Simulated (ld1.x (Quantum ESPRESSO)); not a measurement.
**PBE TM dataset for radium (Ra), scalar-relativistic all-electron reference.**

```
Element                 : radium
Generator               : ld1.x (Quantum ESPRESSO) 7.5
Type                    : norm-conserving Troullier–Martins (Kleinman–Bylander form)
Functional              : PBE
Relativity              : scalar-relativistic
Frozen core             : [Rn]
Valence charge          : 2
Reference configuration : 6d0 7s2 7p0
Partial waves           : 7s (bound): rc 4.20 bohr; 7p (bound, empty): rc 4.15 bohr; 6d (bound, empty): rc 3.80 bohr
Local potential         : all-electron potential smoothed inside 4.00 bohr (lloc = -2)
Core correction         : Bessel-smoothed model core inside 3.80 bohr
```

Poles of the logarithmic derivatives, all-electron (AE) and pseudo (PS). s: poles at 0.4, 3.5 (AE) and 0.3, 1.0, 3.5 (PS) Ry. p: poles at -1.2, 1.2, 4.6 (AE) and 0.5, 2.5 (PS) Ry. d: poles at 0.2, 2.5 (AE) and 0.2, 2.7 (PS) Ry. Test radius 4.56 bohr.

- Cutoffs needed: 6 Ry and 6 Ry (the cutoffs (Ry, on a coarse ladder) from which the occupation-weighted sum of valence levels, in a spherical-Bessel basis at the reference potential, stays within 10 and 1 mRy of its value at 400 Ry)
- Ghost test: no extra level below or beside the all-electron valence levels (s, p, d, f tested) (spherical-Bessel basis up to 400 Ry, 20 bohr box)
- Largest excitation error: -24 meV (all-electron minus pseudo) for 6d1 7s0 7p0, out of 7 test configurations

Time and hardware: the run behind this took 1.6 s on one thread (processor not recorded).
